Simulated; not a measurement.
Basis-set series for `CN[SiH2]BN`. The species carries charge 0 and has multiplicity 1. Geometry: relaxed with PBE0-D4/def2-TZVP. It is one conformer, not always the lowest.

```xyz
14

C    -0.573   -1.866   -1.225
N    -0.504   -0.753   -0.298
Si    1.008   -0.157    0.320
B     0.647    1.658    1.120
N    -0.537    2.273    0.746
H     0.185   -1.735   -2.001
H    -1.546   -1.897   -1.725
H    -0.401   -2.846   -0.760
H    -1.259   -0.777    0.373
H     1.922   -0.080   -0.860
H     1.681   -1.093    1.281
H     1.375    2.240    1.875
H    -0.823    3.186    1.062
H    -1.175    1.846    0.092
```

```csv
functional,basis,functions,energy (Eh),HOMO (eV),LUMO (eV)
PBE0-D4,def2-SVP,119,-466.85942,-6.43,-0.21
PBE0-D4,def2-QZVPP,568,-467.18453,-6.64,-0.55
ωB97M-V,def2-SVP,119,-467.06788,-8.73,1.84
ωB97M-V,def2-QZVPP,568,-467.40253,-8.96,1.21
```

(1) Give the rows for def2-TZVPP. (An estimate is asked.)

Answers

(1) The program gave:
| functional | basis | functions | energy (Eh) | HOMO (eV) | LUMO (eV) |
| --- | --- | --- | --- | --- | --- |
| PBE0-D4 | def2-TZVPP | 292 | -467.16390 | -6.61 | -0.48 |
| ωB97M-V | def2-TZVPP | 292 | -467.38308 | -8.93 | 1.40 |

Positive LUMOs are unbound and depend on the basis.

Wall times of runs on this molecule (14 atoms): PBE0-D4/def2-SVP single point, 0.85 s; wB97M-V/def2-SVP single point, 2.8 s; B97M-V/def2-TZVPP single point, 5.5 s; wB97M-V/def2-TZVPP single point, 8 s; wB97M-V/def2-QZVPP single point, 15 s; PBE0-D4/def2-TZVP vibrational analysis, 2.5 min. They ran on 4 threads of Intel Xeon Platinum 8488C. The hosts were shared, and the program was a development build.
